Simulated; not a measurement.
One geometry of In(PH3)Et3 (C6H18InP), several levels of theory.

```yaml
crystal:
  periodic: [false, false, false]
  atoms:
    - {symbol: In, position_ang: [0.001181, -0.033795, -0.727265]}
    - {symbol: P, position_ang: [0.005628, 0.053711, 2.172850]}
    - {symbol: H, position_ang: [-1.027376, 0.747783, 2.862709]}
    - {symbol: H, position_ang: [1.086958, 0.629359, 2.896799]}
    - {symbol: H, position_ang: [-0.073758, -1.141739, 2.940561]}
    - {symbol: C, position_ang: [2.199762, -0.033996, -0.871891]}
    - {symbol: C, position_ang: [2.868233, -1.207083, -0.157848]}
    - {symbol: H, position_ang: [2.568708, 0.929675, -0.477409]}
    - {symbol: H, position_ang: [2.464074, -0.038486, -1.944744]}
    - {symbol: H, position_ang: [3.971916, -1.184913, -0.237858]}
    - {symbol: H, position_ang: [2.633974, -1.224573, 0.922747]}
    - {symbol: H, position_ang: [2.537123, -2.178433, -0.564035]}
    - {symbol: C, position_ang: [-1.095165, 1.871569, -0.888695]}
    - {symbol: C, position_ang: [-0.356352, 3.058986, -0.274786]}
    - {symbol: H, position_ang: [-2.086770, 1.738425, -0.420048]}
    - {symbol: H, position_ang: [-1.293893, 2.056745, -1.959731]}
    - {symbol: H, position_ang: [-0.923335, 4.006072, -0.355661]}
    - {symbol: H, position_ang: [-0.149517, 2.910008, 0.801568]}
    - {symbol: H, position_ang: [0.621413, 3.228426, -0.757850]}
    - {symbol: C, position_ang: [-1.116666, -1.931971, -0.785760]}
    - {symbol: C, position_ang: [-2.499030, -1.847485, -0.141388]}
    - {symbol: H, position_ang: [-0.501498, -2.710957, -0.300721]}
    - {symbol: H, position_ang: [-1.205250, -2.237666, -1.843857]}
    - {symbol: H, position_ang: [-3.046379, -2.808900, -0.172204]}
    - {symbol: H, position_ang: [-2.445435, -1.552631, 0.923349]}
    - {symbol: H, position_ang: [-3.138553, -1.098120, -0.638833]}
basis:
  gaussian: {orbitals: def2-TZVP, initial_orbitals: start.molden}
hamiltonian: {xc: {name: r2SCAN0}, dispersion: d4}
scf: {omitted_lower_state_checks: [starts]}
output: {orbitals: {seedname: orbitals}}
```

The file start.molden holds the orbitals of an earlier run on this structure, at another level or in another basis.

```sh
$ dft run in.yaml --threads 4 --pin off --events-out ev --progress --plain --max-ram 6963MiB
```

It prints (some lines left out):

```
Functional definition: r2SCAN0
2635 factors; their error is unknown
mean field evaluation 1: about -20975.8546 eV, gradient 7.8e0 eV
mean field evaluation 2: about -20975.9071 eV, gradient 5.5e-2 eV
mean field evaluation 4: about -20975.9289 eV, gradient 5.0e-4 eV
mean field -20975.92890879 eV, -770.8511694028 hartree, gradient 1.0e-5 eV, S^2 0.000000; 0 other end points of the search recorded, 0 dependent functions left out
reference -20975.92892415 eV, -770.8511699672 hartree; 45, 45 occupied and 336, 336 virtual orbitals, 2635 factors
Total energy: -20976.14717254 eV, -770.8591904476 hartree
Checks for a lower state left out: starts
```

Run time 22 s (4 threads of Arm Neoverse V2 on a shared host), peak host memory 2.1 GiB.

The first input with `hamiltonian: {xc: pbe, dispersion: d4}`, `output: {forces: true, orbitals: {seedname: orbitals}}` (abridged; 9 s):

```
Functional definition: PBE
mean field -20966.49907859 eV, -770.5046295346 hartree, gradient 1.0e-5 eV, S^2 0.000000
Total energy: -20967.14262502 eV, -770.5282794298 hartree
Atom 0 force     0.001611     0.001110    -0.000274 eV/Å
Atom 1 force    -0.000822    -0.002313    -0.107899 eV/Å
Atom 2 force    -0.005183     0.004009     0.035207 eV/Å
Atom 3 force     0.006183     0.005284     0.034899 eV/Å
Atom 4 force     0.000350    -0.006273     0.034804 eV/Å
Atom 5 force     0.111930     0.138145    -0.089496 eV/Å
Atom 6 force     0.072580    -0.145727     0.085768 eV/Å
Atom 7 force    -0.042597    -0.083401    -0.023450 eV/Å
Atom 8 force    -0.039648    -0.004613     0.075503 eV/Å
Atom 9 force    -0.075358     0.008429    -0.002116 eV/Å
Atom 10 force     0.013808     0.007952    -0.075422 eV/Å
Atom 11 force     0.015004     0.072441     0.030497 eV/Å
Atom 12 force    -0.184926     0.026682    -0.079658 eV/Å
Atom 13 force     0.097616     0.139073     0.079794 eV/Å
Atom 14 force     0.092320     0.002663    -0.030552 eV/Å
Atom 15 force     0.029557    -0.029826     0.075745 eV/Å
Atom 16 force     0.029243    -0.069403    -0.002146 eV/Å
Atom 17 force    -0.022078     0.004894    -0.079501 eV/Å
Atom 18 force    -0.068251    -0.018573     0.035507 eV/Å
Atom 19 force     0.066528    -0.175968    -0.073089 eV/Å
Atom 20 force    -0.162708     0.019163     0.082982 eV/Å
Atom 21 force    -0.048327     0.078917    -0.032050 eV/Å
Atom 22 force     0.012227     0.043012     0.074440 eV/Å
Atom 23 force     0.045367     0.058722    -0.005388 eV/Å
Atom 24 force     0.005579    -0.025496    -0.080008 eV/Å
Atom 25 force     0.049995    -0.048903     0.035904 eV/Å
Dipole moment:     0.001612     0.009868     0.469498 e Å
Checks for a lower state left out: starts
```

The first input with `hamiltonian: {xc: pbe0, dispersion: d4}` (abridged; 15 s):

```
Functional definition: PBE0
mean field -20968.70008151 eV, -770.5855149002 hartree, gradient 9.4e-6 eV, S^2 0.000000
Total energy: -20969.26347914 eV, -770.6062193810 hartree
Checks for a lower state left out: starts
```

First input, but with `hamiltonian: {xc: {name: B97M-V}}` (abridged; 37 s):

```
Functional definition: B97M-V
mean field -20978.21365455 eV, -770.9351322606 hartree, gradient 2.4e-5 eV, S^2 0.000000
Total energy: -20978.21375211 eV, -770.9351358461 hartree
Checks for a lower state left out: starts
```

Geometry: r2SCAN-D4/def2-SVP.

In the def2 sets In takes a core potential; there is no spin–orbit coupling.
